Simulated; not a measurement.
Born–Oppenheimer molecular dynamics of C2H6BN (10 atoms, charge 0, multiplicity 1). It starts at the highest image of a converged band. Of that band: Neighbouring images differ by up to 2.0 eV, so the band resolves the path poorly. A vibrational analysis at the climbing image gives one clearly imaginary mode, 1872i cm⁻¹: a first-order saddle point.

Computed with RKS B3LYP-D4/6-31G.

- ensemble: NVE (velocity Verlet)
- time step: 0.5 fs
- steps asked: 200
- starting velocities drawn for: 100 K
- seed: 10095

Frames 1 fs apart, positions in Å.

Velocities at 80.0 fs (Å/ps):

```
B 12.05 -5.16 -4.67
C 1.50 8.57 3.90
N -16.30 -2.85 -1.52
C 7.47 3.31 -6.80
H -7.67 0.20 -20.46
H -13.18 -4.88 -14.78
H -16.39 -58.11 24.45
H 15.97 0.89 48.77
H 5.19 -4.73 20.51
H 6.35 19.98 47.24
```

```xyz
10
Properties=species:S:1:pos:R:3 time_fs=80.0 energy_less_start_eV=-0.902 T=973
B 0.920 0.741 -0.187
C -0.509 1.167 -0.303
N -0.983 -0.314 0.357
C 0.555 -0.745 -0.043
H 2.049 0.853 -0.607
H -1.371 1.747 0.007
H -1.539 -0.374 1.258
H 1.180 -1.394 0.551
H -1.577 -0.703 -0.548
H -0.014 -1.482 -0.699
10
Properties=species:S:1:pos:R:3 time_fs=81.0 energy_less_start_eV=-1.034 T=1098
B 0.932 0.736 -0.193
C -0.508 1.175 -0.298
N -1.000 -0.317 0.354
C 0.562 -0.743 -0.049
H 2.040 0.859 -0.626
H -1.382 1.748 -0.010
H -1.549 -0.432 1.277
H 1.194 -1.394 0.605
H -1.568 -0.705 -0.512
H 0.004 -1.460 -0.658
10
Properties=species:S:1:pos:R:3 time_fs=82.0 energy_less_start_eV=-1.193 T=1249
B 0.943 0.732 -0.201
C -0.505 1.183 -0.291
N -1.018 -0.320 0.351
C 0.567 -0.743 -0.054
H 2.032 0.877 -0.642
H -1.389 1.760 -0.033
H -1.546 -0.486 1.280
H 1.200 -1.390 0.663
H -1.555 -0.703 -0.450
H 0.043 -1.442 -0.636
10
Properties=species:S:1:pos:R:3 time_fs=83.0 energy_less_start_eV=-1.274 T=1330
B 0.953 0.728 -0.212
C -0.503 1.190 -0.283
N -1.037 -0.323 0.348
C 0.572 -0.745 -0.056
H 2.026 0.906 -0.657
H -1.391 1.781 -0.061
H -1.529 -0.535 1.267
H 1.195 -1.378 0.719
H -1.545 -0.702 -0.379
H 0.096 -1.436 -0.640
10
Properties=species:S:1:pos:R:3 time_fs=84.0 energy_less_start_eV=-1.418 T=1474
B 0.960 0.725 -0.224
C -0.499 1.195 -0.272
N -1.054 -0.324 0.346
C 0.577 -0.748 -0.053
H 2.024 0.946 -0.670
H -1.386 1.812 -0.092
H -1.500 -0.577 1.245
H 1.176 -1.356 0.768
H -1.556 -0.715 -0.326
H 0.155 -1.450 -0.675
10
Properties=species:S:1:pos:R:3 time_fs=85.0 energy_less_start_eV=-1.871 T=1905
B 0.966 0.724 -0.238
C -0.495 1.200 -0.260
N -1.069 -0.324 0.347
C 0.581 -0.753 -0.047
H 2.026 0.995 -0.682
H -1.373 1.848 -0.128
H -1.463 -0.611 1.222
H 1.143 -1.325 0.808
H -1.596 -0.749 -0.310
H 0.222 -1.480 -0.737
10
Properties=species:S:1:pos:R:3 time_fs=86.0 energy_less_start_eV=-2.276 T=2292
B 0.969 0.723 -0.254
C -0.491 1.203 -0.246
N -1.081 -0.323 0.347
C 0.585 -0.759 -0.037
H 2.030 1.051 -0.693
H -1.352 1.888 -0.165
H -1.422 -0.639 1.213
H 1.098 -1.288 0.837
H -1.661 -0.799 -0.324
H 0.297 -1.517 -0.812
10
Properties=species:S:1:pos:R:3 time_fs=87.0 energy_less_start_eV=-2.334 T=2351
B 0.969 0.724 -0.272
C -0.485 1.206 -0.231
N -1.090 -0.321 0.346
C 0.587 -0.767 -0.026
H 2.033 1.112 -0.700
H -1.323 1.929 -0.204
H -1.383 -0.663 1.225
H 1.043 -1.248 0.859
H -1.729 -0.850 -0.347
H 0.383 -1.548 -0.886
10
Properties=species:S:1:pos:R:3 time_fs=88.0 energy_less_start_eV=-2.172 T=2197
B 0.968 0.725 -0.290
C -0.479 1.208 -0.215
N -1.098 -0.320 0.343
C 0.587 -0.777 -0.016
H 2.031 1.175 -0.704
H -1.284 1.967 -0.244
H -1.344 -0.683 1.256
H 0.985 -1.211 0.879
H -1.787 -0.889 -0.362
H 0.477 -1.566 -0.946
10
Properties=species:S:1:pos:R:3 time_fs=89.0 energy_less_start_eV=-1.981 T=2015
B 0.964 0.728 -0.310
C -0.472 1.208 -0.198
N -1.105 -0.320 0.336
C 0.586 -0.788 -0.006
H 2.023 1.236 -0.703
H -1.240 2.001 -0.282
H -1.306 -0.695 1.295
H 0.928 -1.182 0.905
H -1.826 -0.912 -0.361
H 0.575 -1.566 -0.984
10
Properties=species:S:1:pos:R:3 time_fs=90.0 energy_less_start_eV=-1.924 T=1961
B 0.958 0.732 -0.330
C -0.465 1.208 -0.180
N -1.112 -0.321 0.327
C 0.583 -0.799 0.001
H 2.006 1.294 -0.698
H -1.190 2.029 -0.317
H -1.268 -0.696 1.329
H 0.876 -1.167 0.942
H -1.843 -0.914 -0.341
H 0.673 -1.550 -0.993
10
Properties=species:S:1:pos:R:3 time_fs=91.0 energy_less_start_eV=-2.030 T=2061
B 0.950 0.737 -0.350
C -0.457 1.207 -0.163
N -1.118 -0.324 0.316
C 0.579 -0.811 0.005
H 1.980 1.346 -0.689
H -1.139 2.050 -0.349
H -1.230 -0.682 1.348
H 0.829 -1.164 0.989
H -1.839 -0.896 -0.303
H 0.766 -1.519 -0.974
```

Of the whole run (100 fs, mean temperature of the second half 1705 K): The conserved energy stayed within 0.91 meV per atom of its start (net change 0.19 meV per atom), so the integration is sound. The system heated up, since it started high on the potential surface and ran downhill. A run of 0.1 ps of so small a system gives no equilibrium averages. The orbitals stay closed-shell, which can raise the energy where a bond breaks towards radicals; this wasn't checked here. Limits of this set-up: no polarisation functions.

Run time: 7.7 min on 1 thread of Intel(R) Xeon(R) Processor @ 2.70GHz, with other jobs on the host, peak memory 0.12 GiB.
